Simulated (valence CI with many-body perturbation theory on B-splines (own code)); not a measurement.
Values are calculated unless marked as measured or tabulated.
## From CI to CI+MBPT in Sg67+

Level of theory: relativistic CI+MBPT: three valence electrons over a frozen Dirac-Fock core [Kr], a basis of 9 s, 9 p, 10 d, 8 f, 5 g, 3 h, 1 i functions for each j, with the one-electron correlation potential Σ1 (screened to all orders), the two-electron term Σ2, the three-electron term Σ3, Breit, model QED; selected single and double excitations, second order for the rest (own B-spline code, finite nucleus).

The last digits are not significant, and no measured levels were compared; by estimate large intervals hold to a few tenths of a per cent, small ones and those within an open d or f shell to about a per cent. The list stops below the first excitations out of the core. Only levels of the ground parity were solved; by the run's estimate the other parity begins above the list, which can be wrong where configurations are misplaced.

Each rung adds one term. CI alone is the Dirac-Coulomb CI over the frozen core; QED comes last and gives the full result, which names the levels. Energies are above (4d3/2^3) J=3/2 on the same rung, in cm⁻¹.

Levels are named by their leading jj configuration (3d3/2^4 stands for four electrons in 3d with j = 3/2), which in mixed levels can hold well under half, so a name can repeat and another be missing. Letters in brackets count levels of one name in rising energy.

```csv
Level,CI alone
(4d3/2^2 4d5/2) J=5/2 [a],943472
(4d3/2^2 4d5/2) J=3/2,970494
(4d3/2^2 4d5/2) J=9/2,1004360
(4d3/2^2 4d5/2) J=7/2,1006270
(4d3/2^2 4d5/2) J=1/2,1001430
(4d3/2^2 4d5/2) J=5/2 [b],1132450
```

Q: What do these energies become with core correlation, Breit and QED?

A: (4d3/2^2 4d5/2) J=5/2 [a] 933971 (-9501); (4d3/2^2 4d5/2) J=3/2 961605 (-8889); (4d3/2^2 4d5/2) J=9/2 987340 (-17020); (4d3/2^2 4d5/2) J=7/2 991262 (-15011); (4d3/2^2 4d5/2) J=1/2 991505 (-9927); (4d3/2^2 4d5/2) J=5/2 [b] 1119770 (-12686).

Q: How does the ionisation energy move along the ladder, and which term matters most?

A: CI alone 4844.3, + Σ1 4847.6, + Σ2 4849.8, + Σ3 4849.7, + Breit 4844.4, + QED 4844.7 eV. The largest step is Breit, -5.3 eV. NIST lists 4840 ± 40 eV (theoretical).

Run time: the calculation behind this took 52 s on one thread of Arm Neoverse V1. The host was shared with other jobs, which can slow a run.
